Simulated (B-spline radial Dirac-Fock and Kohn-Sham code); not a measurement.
Core-level shifts of mendelevium with charge state

Method: Dirac-Fock (average of configuration) total-energy differences with a finite nucleus, the Breit interaction including its frequency dependence, and self-energy and vacuum-polarisation corrections. Computed with a radial finite-basis atomic code. Each ion is free and in its tabulated ground configuration. The model has no electron correlation.

Reference: Md⁹³⁺, [He] 2s2 2p4, with K (1s) 157443.8 eV. Shifts from it, in eV (a dash: the subshell is empty, belongs to an open shell averaged over j, or its hole state is left out as unreliable):

| ion | configuration | K (1s) |
| --- | --- | --- |
| Md⁹⁴⁺ | [He] 2s2 2p3 | +767.4 |
| Md⁹⁵⁺ | [He] 2s2 2p2 | +1541.4 |
| Md⁹⁶⁺ | [He] 2s2 2p1 | +2322.1 |
| Md⁹⁷⁺ | [He] 2s2 | +3109.4 |
| Md⁹⁸⁺ | [He] 2s1 | – |
| Md⁹⁹⁺ | 1s2 | +4619.5 |
| Md¹⁰⁰⁺ | 1s1 | +7318.2 |
